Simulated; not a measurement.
Results of a calculation; reference values are marked as such.
A nucleus of charge 54.5 with 54 electrons, configuration [Xe].

Code: a radial shooting solver on a logarithmic mesh with Libxc functionals. Model: scalar-relativistic Kohn-Sham, PBE, spin-unpolarised, spherical densities, point nucleus.

Energy parts (eV):
part                      energy
total                 -207240.71
kinetic                218149.01
electron-nucleus      -501429.30
Hartree                 81189.06
exchange-correlation    -5149.48

Orbitals (lengths in bohr, moments of r in powers of bohr):
orbital	occ.	eigenvalue (eV)	<r^2>	<1/r>
1s	2	-35084.98	0.0009441	58.76
2s	2	-5483.959	0.01516	13.49
2p	6	-4920.170	0.01202	12.86
3s	2	-1132.867	0.1047	4.855
3p	6	-951.1298	0.1048	4.610
3d	10	-683.0814	0.09079	4.367
4s	2	-211.1263	0.5620	1.984
4p	6	-153.3063	0.6435	1.822
4d	10	-69.0915	0.8548	1.548
5s	2	-25.5897	3.651	0.7286
5p	6	-13.2085	5.448	0.5941

The highest occupied level is 5p at -13.209 eV. Summed over all electrons, <r^2> = 55.37 bohr^2, which gives a Langevin (diamagnetic) susceptibility term of -43.9 x 10^-6 cm^3/mol.

Run time: the calculation behind this needed 0.11 s of wall time on one thread (processor not recorded).
